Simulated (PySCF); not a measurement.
Finite-field polarisability of O²⁺ (oxygen, charge +2)

[He] 2s2 2p2, high-spin 3P determinant. All numbers are calculated (PySCF 2.14, no relativity, point nucleus, in dyall-acv3z). Frozen: 1s2. Energy changes in a uniform field (μhartree):

```json
{"axis": "x", "F (au)": "0.01", "HF": "-96.065", "MP2": "-87.710", "CCSD": "-87.486", "CCSD(T)": "-87.491"}
{"axis": "x", "F (au)": "0.02", "HF": "-384.237", "MP2": "-350.883", "CCSD": "-349.960", "CCSD(T)": "-349.975"}
{"axis": "y", "F (au)": "0.011", "HF": "-105.526", "MP2": "-100.203", "CCSD": "-98.694", "CCSD(T)": "-98.658"}
{"axis": "y", "F (au)": "0.022", "HF": "-422.086", "MP2": "-400.818", "CCSD": "-394.781", "CCSD(T)": "-394.634"}
```

By symmetry the remaining axis equals y.

(1) Derive α along x at CCSD(T) from the two fields.

(2) And the mean polarisability at each level?

## Answers

(1) With ΔE = −αF²/2 − γF⁴/24, α = −(16 ΔE(F) − ΔE(2F))/(6F²) = 1.750 bohr³.

(2) The components xx, yy, zz at CCSD(T) are 1.750, 1.631, 1.631, the third axis being equal by symmetry to one of the two computed. Means: HF 1.803, MP2 1.689, CCSD 1.671, CCSD(T) 1.670 bohr³.
